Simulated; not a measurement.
Input (wB97X/def2-TZVPD) for a single point on singlet SOF2 in a planar, T-shaped C2v geometry, not the pyramidal ground-state structure of thionyl fluoride:

Input:
```yaml
crystal:
  periodic: [false, false, false]
  atoms:
    - {symbol: O, position_ang: [1.28596004, -0.09783651, -0.16363016]}
    - {symbol: S, position_ang: [-0.17656246, 0.01343296, 0.02246644]}
    - {symbol: F, position_ang: [-0.28649143, 1.89015734, -0.05178868]}
    - {symbol: F, position_ang: [-0.54269534, -1.82707238, 0.15729737]}
basis:
  gaussian:
    orbitals: def2-TZVPD
hamiltonian:
  xc: {name: wB97X}
```

Output:

```
WARN dft: RAYON_NUM_THREADS=1 ignored (pool sized by the plan → 1); use --threads N
Functional definition: wB97X
integrals: 0.10 GiB planned
874 factors; their error is unknown
integrals: 0.13 GiB planned
215 factors; integrals over basis functions are off by at most 3.0e-5 eV
mean field: 0.80 GiB planned
mean field evaluation 1: about -18306.4584 eV, gradient 7.0e1 eV
mean field evaluation 2: about -18293.7621 eV, gradient 1.2e2 eV
mean field evaluation 4: about -18314.9322 eV, gradient 4.8e0 eV
mean field evaluation 8: about -18314.9689 eV, gradient 9.4e-2 eV
mean field evaluation 16: about -18314.9994 eV, gradient 2.2e-4 eV
mean field -18314.99937901 eV, -673.0638128263 hartree, gradient 6.2e-5 eV, S^2 0.000000; 0 other end points of the search recorded, 0 dependent functions left out
reference -18314.99933209 eV, -673.0638111018 hartree; 21, 21 occupied and 145, 145 virtual orbitals, 874 factors
Total energy: -18314.99933209 eV, -673.0638111018 hartree
```
